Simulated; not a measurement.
Input file for In2(mu-F)2(Me)4 (C4H12F2In2), SMILES [CH3][In]([CH3])[F].[CH3][In]([CH3])[F] (of the two monomers; the molecule is their bridged dimer), neutral, multiplicity 1, PBE0-D3(BJ)/def2-SVP.

Input:
```yaml
crystal:
  periodic: [false, false, false]
  atoms:
    - {symbol: In, position_ang: [1.79094086, -0.02047446, 0.00205834]}
    - {symbol: In, position_ang: [-1.79389239, 0.02087236, -0.00406802]}
    - {symbol: F, position_ang: [0.01122001, 1.42895225, 0.02329047]}
    - {symbol: C, position_ang: [2.22195175, -0.02578976, 2.18765294]}
    - {symbol: H, position_ang: [1.76808665, -0.92274328, 2.60013308]}
    - {symbol: H, position_ang: [1.75800980, 0.86371645, 2.60487728]}
    - {symbol: H, position_ang: [3.29261355, -0.02045981, 2.37015042]}
    - {symbol: C, position_ang: [2.15551804, -0.02052958, -2.19449831]}
    - {symbol: H, position_ang: [2.05014795, -1.04190334, -2.55000885]}
    - {symbol: H, position_ang: [3.14542965, 0.36400760, -2.42252856]}
    - {symbol: H, position_ang: [1.38719330, 0.61440965, -2.62693958]}
    - {symbol: F, position_ang: [-0.01250571, -1.42789936, 0.01404388]}
    - {symbol: C, position_ang: [-2.20914951, 0.01379761, 2.18306434]}
    - {symbol: H, position_ang: [-2.80890111, -0.85486318, 2.43996630]}
    - {symbol: H, position_ang: [-2.72445052, 0.92945404, 2.45932694]}
    - {symbol: H, position_ang: [-1.23620386, -0.03734041, 2.66376967]}
    - {symbol: C, position_ang: [-2.15242873, 0.02968792, -2.20207215]}
    - {symbol: H, position_ang: [-1.49284166, -0.72439682, -2.62213410]}
    - {symbol: H, position_ang: [-1.88809656, 1.01636467, -2.57212703]}
    - {symbol: H, position_ang: [-3.19013955, -0.19821610, -2.42690072]}
basis:
  gaussian:
    orbitals: def2-SVP
hamiltonian:
  xc: pbe0
  dispersion: d3bj
relax: {f_tol: 0.002, max_steps: 200}
```

It prints:

```
WARN dft: RAYON_NUM_THREADS=2 ignored (pool sized by the plan → 2); use --threads N
Functional definition: PBE0
integrals: 0.32 GiB planned
2331 factors; integrals over basis functions are off by at most 3.2e-4 eV
mean field: 1.69 GiB planned
mean field evaluation 1: about -20089.4117 eV, gradient 9.4e1 eV
mean field evaluation 2: about -20076.0818 eV, gradient 1.2e2 eV
mean field evaluation 4: about -20109.8404 eV, gradient 5.0e0 eV
mean field evaluation 8: about -20109.9450 eV, gradient 9.5e-2 eV
mean field evaluation 16: about -20109.9450 eV, gradient 9.0e-6 eV
mean field -20109.94498736 eV, -739.0268472753 hartree, gradient 8.7e-6 eV, S^2 0.000000; 0 other end points of the search recorded, 0 dependent functions left out
the calculation of the forces begins
reference -20109.94503787 eV, -739.0268491315 hartree; 48, 48 occupied and 148, 148 virtual orbitals, 2331 factors
relax step   1: F+E_penalty+E_count = -20110.35017721 eV  Δ(F+E_penalty+E_count) = +0.000e0 eV  max|allowed force component| = 1.720e0 eV/Å  Δτ_max = 0.0000 Å  (28 SCF iters, accepted)
these checks for a lower state are left out or cut short: starts, cluster_reference, orbital_swaps, neighbouring_geometries, increment
integrals: 0.33 GiB planned
2331 factors; integrals over basis functions are off by at most 3.4e-4 eV
mean field: 1.71 GiB planned
mean field -20110.30598794 eV, -739.0401138020 hartree, gradient 1.3e-5 eV, S^2 0.000000; 0 other end points of the search recorded, 0 dependent functions left out
the calculation of the forces begins
[...]
the calculation of the forces begins
reference -20110.53685894 eV, -739.0485981546 hartree; 48, 48 occupied and 148, 148 virtual orbitals, 2331 factors
relax step  55: F+E_penalty+E_count = -20110.94256501 eV  Δ(F+E_penalty+E_count) = -1.689e-5 eV  max|allowed force component| = 2.036e-2 eV/Å  Δτ_max = 0.0377 Å  (29 SCF iters, accepted)
these checks for a lower state are left out or cut short: starts, cluster_reference, orbital_swaps, neighbouring_geometries, increment
integrals: 0.32 GiB planned
2331 factors; integrals over basis functions are off by at most 3.9e-4 eV
mean field: 1.70 GiB planned
mean field -20110.53686625 eV, -739.0485984233 hartree, gradient 6.1e-5 eV, S^2 0.000000; 0 other end points of the search recorded, 0 dependent functions left out
the calculation of the forces begins
reference -20110.53691537 eV, -739.0486002285 hartree; 48, 48 occupied and 148, 148 virtual orbitals, 2331 factors
relax step  56: F+E_penalty+E_count = -20110.94258652 eV  Δ(F+E_penalty+E_count) = -2.150e-5 eV  max|allowed force component| = 2.479e-3 eV/Å  Δτ_max = 0.0030 Å  (21 SCF iters, accepted)
these checks for a lower state are left out or cut short: starts, cluster_reference, orbital_swaps, neighbouring_geometries, increment
integrals: 0.32 GiB planned
2331 factors; integrals over basis functions are off by at most 3.9e-4 eV
mean field: 1.70 GiB planned
mean field evaluation 384: about -20110.5369 eV, gradient 3.7e-5 eV
mean field -20110.53687033 eV, -739.0485985732 hartree, gradient 5.0e-5 eV, S^2 0.000000; 0 other end points of the search recorded, 0 dependent functions left out
the calculation of the forces begins
reference -20110.53691945 eV, -739.0486003782 hartree; 48, 48 occupied and 148, 148 virtual orbitals, 2331 factors
relax step  57: F+E_penalty+E_count = -20110.94259283 eV  Δ(F+E_penalty+E_count) = -6.314e-6 eV  max|allowed force component| = 2.766e-4 eV/Å  Δτ_max = 0.0026 Å  (20 SCF iters, accepted)
these checks for a lower state are left out or cut short: starts, cluster_reference, orbital_swaps, neighbouring_geometries, increment
integrals: 0.32 GiB planned
2331 factors; integrals over basis functions are off by at most 3.9e-4 eV
mean field: 1.70 GiB planned
mean field -20110.53693116 eV, -739.0486008086 hartree, gradient 2.5e-5 eV, S^2 0.000000; 0 other end points of the search recorded, 0 dependent functions left out
the calculation of the forces begins
reference -20110.53698024 eV, -739.0486026123 hartree; 48, 48 occupied and 148, 148 virtual orbitals, 2331 factors
relax step  58: F+E_penalty+E_count = -20110.94260997 eV  Δ(F+E_penalty+E_count) = -1.714e-5 eV  max|allowed force component| = 2.463e-3 eV/Å  Δτ_max = 0.0212 Å  (22 SCF iters, accepted)
these checks for a lower state are left out or cut short: starts, cluster_reference, orbital_swaps, neighbouring_geometries, increment
integrals: 0.32 GiB planned
2331 factors; integrals over basis functions are off by at most 4.1e-4 eV
mean field: 1.70 GiB planned
mean field -20110.53700046 eV, -739.0486033555 hartree, gradient 1.0e-5 eV, S^2 0.000000; 0 other end points of the search recorded, 0 dependent functions left out
the calculation of the forces begins
reference -20110.53704948 eV, -739.0486051569 hartree; 48, 48 occupied and 148, 148 virtual orbitals, 2331 factors
relax step  59: F+E_penalty+E_count = -20110.94260963 eV  Δ(F+E_penalty+E_count) = +3.418e-7 eV  max|allowed force component| = 1.682e-2 eV/Å  Δτ_max = 0.0346 Å  (29 SCF iters, rejected (line search))
these checks for a lower state are left out or cut short: starts, cluster_reference, orbital_swaps, neighbouring_geometries, increment
integrals: 0.32 GiB planned
2331 factors; integrals over basis functions are off by at most 4.0e-4 eV
mean field: 1.70 GiB planned
mean field -20110.53699179 eV, -739.0486030365 hartree, gradient 2.3e-5 eV, S^2 0.000000; 0 other end points of the search recorded, 0 dependent functions left out
the calculation of the forces begins
reference -20110.53704084 eV, -739.0486048392 hartree; 48, 48 occupied and 148, 148 virtual orbitals, 2331 factors
relax step  60: F+E_penalty+E_count = -20110.94262340 eV  Δ(F+E_penalty+E_count) = -1.343e-5 eV  max|allowed force component| = 2.630e-3 eV/Å  Δτ_max = 0.0165 Å  (22 SCF iters, accepted)
these checks for a lower state are left out or cut short: starts, cluster_reference, orbital_swaps, neighbouring_geometries, increment
integrals: 0.32 GiB planned
2331 factors; integrals over basis functions are off by at most 4.1e-4 eV
mean field: 1.70 GiB planned
mean field -20110.53699939 eV, -739.0486033161 hartree, gradient 1.0e-5 eV, S^2 0.000000; 0 other end points of the search recorded, 0 dependent functions left out
the calculation of the forces begins
reference -20110.53704839 eV, -739.0486051166 hartree; 48, 48 occupied and 148, 148 virtual orbitals, 2331 factors
relax step  61: F+E_penalty+E_count = -20110.94262095 eV  Δ(F+E_penalty+E_count) = +2.453e-6 eV  max|allowed force component| = 9.172e-3 eV/Å  Δτ_max = 0.0282 Å  (29 SCF iters, rejected (line search))
these checks for a lower state are left out or cut short: starts, cluster_reference, orbital_swaps, neighbouring_geometries, increment
integrals: 0.32 GiB planned
2331 factors; integrals over basis functions are off by at most 4.0e-4 eV
mean field: 1.70 GiB planned
mean field evaluation 416: about -20110.5370 eV, gradient 5.8e-6 eV
mean field -20110.53700972 eV, -739.0486036955 hartree, gradient 5.8e-6 eV, S^2 0.000000; 0 other end points of the search recorded, 0 dependent functions left out
the calculation of the forces begins
reference -20110.53705874 eV, -739.0486054972 hartree; 48, 48 occupied and 148, 148 virtual orbitals, 2331 factors
relax step  62: F+E_penalty+E_count = -20110.94263424 eV  Δ(F+E_penalty+E_count) = -1.084e-5 eV  max|allowed force component| = 7.374e-4 eV/Å  Δτ_max = 0.0134 Å  (23 SCF iters, accepted)
these checks for a lower state are left out or cut short: starts, cluster_reference, orbital_swaps, neighbouring_geometries, increment
integrals: 0.32 GiB planned
2331 factors; integrals over basis functions are off by at most 4.1e-4 eV
mean field: 1.70 GiB planned
mean field -20110.53701126 eV, -739.0486037521 hartree, gradient 1.0e-5 eV, S^2 0.000000; 0 other end points of the search recorded, 0 dependent functions left out
the calculation of the forces begins
reference -20110.53706025 eV, -739.0486055525 hartree; 48, 48 occupied and 148, 148 virtual orbitals, 2331 factors
relax step  63: F+E_penalty+E_count = -20110.94263796 eV  Δ(F+E_penalty+E_count) = -3.719e-6 eV  max|allowed force component| = 3.248e-3 eV/Å  Δτ_max = 0.0195 Å  (30 SCF iters, accepted)
these checks for a lower state are left out or cut short: starts, cluster_reference, orbital_swaps, neighbouring_geometries, increment
integrals: 0.32 GiB planned
2331 factors; integrals over basis functions are off by at most 4.1e-4 eV
mean field: 1.70 GiB planned
mean field -20110.53701206 eV, -739.0486037817 hartree, gradient 1.7e-5 eV, S^2 0.000000; 0 other end points of the search recorded, 0 dependent functions left out
the calculation of the forces begins
reference -20110.53706105 eV, -739.0486055818 hartree; 48, 48 occupied and 148, 148 virtual orbitals, 2331 factors
relax step  64: F+E_penalty+E_count = -20110.94263571 eV  Δ(F+E_penalty+E_count) = +2.254e-6 eV  max|allowed force component| = 5.097e-3 eV/Å  Δτ_max = 0.0060 Å  (22 SCF iters, rejected (line search))
these checks for a lower state are left out or cut short: starts, cluster_reference, orbital_swaps, neighbouring_geometries, increment
integrals: 0.32 GiB planned
2331 factors; integrals over basis functions are off by at most 4.1e-4 eV
mean field: 1.70 GiB planned
mean field -20110.53700993 eV, -739.0486037034 hartree, gradient 4.6e-5 eV, S^2 0.000000; 0 other end points of the search recorded, 0 dependent functions left out
the calculation of the forces begins
reference -20110.53705893 eV, -739.0486055041 hartree; 48, 48 occupied and 148, 148 virtual orbitals, 2331 factors
relax step  65: F+E_penalty+E_count = -20110.94264163 eV  Δ(F+E_penalty+E_count) = -3.667e-6 eV  max|allowed force component| = 1.042e-3 eV/Å  Δτ_max = 0.0029 Å  (20 SCF iters, accepted)
integrals: 0.32 GiB planned
2331 factors; integrals over basis functions are off by at most 4.1e-4 eV
mean field: 1.70 GiB planned
mean field evaluation 448: about -20110.5370 eV, gradient 6.6e-4 eV
mean field -20110.53700993 eV, -739.0486037034 hartree, gradient 4.6e-5 eV, S^2 0.000000; 1 other end points of the search recorded, 0 dependent functions left out
the calculation of the forces begins
reference -20110.53705893 eV, -739.0486055041 hartree; 48, 48 occupied and 148, 148 virtual orbitals, 2331 factors
Total energy: -20110.94269063 eV, -739.0635121940 hartree
Atom 0 at     1.696268     0.042293    -0.009345 Å, force     0.000872    -0.000746     0.000262 eV/Å
Atom 1 at    -1.689290    -0.043473    -0.008112 Å, force    -0.000839    -0.000279     0.000175 eV/Å
Atom 2 at    -0.030444     1.337111    -0.032801 Å, force     0.000106    -0.000531    -0.000214 eV/Å
Atom 3 at     2.281628     0.057761     2.049502 Å, force     0.000180     0.000665     0.000897 eV/Å
Atom 4 at     2.132321    -0.947250     2.469836 Å, force    -0.000008     0.000588    -0.000500 eV/Å
Atom 5 at     1.628793     0.765413     2.580455 Å, force     0.000556    -0.000644    -0.000359 eV/Å
Atom 6 at     3.329720     0.355331     2.189362 Å, force    -0.000794    -0.000255    -0.000075 eV/Å
Atom 7 at     2.329986     0.054057    -2.053641 Å, force    -0.000301     0.000352    -0.000482 eV/Å
Atom 8 at     1.891029    -0.820779    -2.554513 Å, force     0.000077     0.000394     0.000324 eV/Å
Atom 9 at     3.422736     0.023290    -2.160160 Å, force    -0.000457     0.000020     0.000195 eV/Å
Atom 10 at     1.944090     0.966170    -2.531195 Å, force     0.000438    -0.000300    -0.000039 eV/Å
Atom 11 at     0.037442    -1.338543    -0.015987 Å, force    -0.000281     0.000639    -0.000209 eV/Å
Atom 12 at    -2.273411    -0.033326     2.051125 Å, force     0.000202     0.000146     0.000918 eV/Å
Atom 13 at    -3.326782    -0.309921     2.194231 Å, force     0.000926     0.000156    -0.000097 eV/Å
Atom 14 at    -2.104530     0.972032     2.463185 Å, force    -0.000359    -0.001042    -0.000343 eV/Å
Atom 15 at    -1.633408    -0.748857     2.587142 Å, force    -0.000604     0.000826    -0.000440 eV/Å
Atom 16 at    -2.323825    -0.081121    -2.051831 Å, force     0.000334     0.000395    -0.000831 eV/Å
Atom 17 at    -1.941527    -1.001047    -2.517146 Å, force    -0.000416     0.000402     0.000219 eV/Å
Atom 18 at    -1.881795     0.785224    -2.564645 Å, force    -0.000321    -0.000751     0.000342 eV/Å
Atom 19 at    -3.416500    -0.047718    -2.158406 Å, force     0.000689    -0.000036     0.000254 eV/Å
Dipole moment:     0.000050     0.000027     0.003525 e Å
```

The calculation finished and met its thresholds.
